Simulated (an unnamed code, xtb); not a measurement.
## Ranking isomers of C6H5ClS

7 gas-phase structures of C6H5ClS, from a drawn sample of its isomers (lower ones may exist). Each was relaxed with GFN2-xTB; where two conformers were screened, the lower at r2SCAN-D4/def2-SVP is listed:

A. `Sc1ccccc1Cl`, a singlet
B. `Sc1ccc(Cl)cc1`, a singlet
C. `C=Cc1csc(Cl)c1`, a singlet
D. `Sc1cccc(Cl)c1`, a singlet
E. `C=C1C=C(Cl)C(=C)S1`, a singlet
F. `C=Cc1cscc1Cl`, a singlet
G. `Cl/C=C\c1cccs1`, a singlet

Question: Estimate their order in r2SCAN-D4/def2-SVP energy at these geometries, lowest first.

Answer: Calculated order at r2SCAN-D4/def2-SVP: A (0.0), D (0.5), B (0.8), G (19.1), F (23.7), C (25.1), E (30.5) kcal/mol. Less than 1 kcal/mol parts A and D; D and B, so the order within those pairs means little.

Energies above the lowest of each column, in kcal/mol; the last columns are at PBE0-D3(BJ)/def2-SVP geometries and were run for some of them only (a dash: not run or not comparable):

| structure | GFN2-xTB | HF/STO-3G | r2SCAN-D4/def2-SVP | PBE0-D3(BJ)/def2-SVP | CCSD(T)/def2-SVP + ΔMP2/def2-TZVPP |
| --- | --- | --- | --- | --- | --- |
| A | 0.4 | 1.0 | 0.0 | 0.0 | 0.0 |
| D | 0.0 | 0.0 | 0.5 | 0.8 | 0.0 |
| B | 0.2 | 0.0 | 0.8 | 1.0 | 0.3 |
| G | 19.8 | 26.2 | 19.1 | 19.3 | – |
| F | 21.2 | 24.9 | 23.7 | – | – |
| C | 23.6 | 26.1 | 25.1 | – | – |
| E | 28.9 | 35.1 | 30.5 | – | – |

CCSD(T)/def2-SVP + ΔMP2/def2-TZVPP has A and B and D within 1 kcal/mol of each other at the bottom, and every level picks one of them. CCSD(T)/def2-SVP + ΔMP2/def2-TZVPP orders those it was run on as D (0.0), A (0.0), B (0.3) kcal/mol. Less than 1 kcal/mol parts D and A; A and B, so the order within those pairs means little. Some further structures that were screened fall inside this span and aren't listed. Flexible structures stand in one conformer each, not always the lowest. Frequencies (GFN2-xTB) were run for A, B, D alone. ΔMP2 is the change of the MP2 energy from the smaller to the larger basis.

Over these structures GFN2-xTB departs from r2SCAN-D4/def2-SVP by 0.9 kcal/mol on average once a common shift is removed. The r2SCAN-D4/def2-SVP energy: about 1.8 s on a shared host (unnamed code).

Hardware for the timed runs behind this: 4 threads of Arm Neoverse V2. The machines were shared, and the unnamed code was a development build.
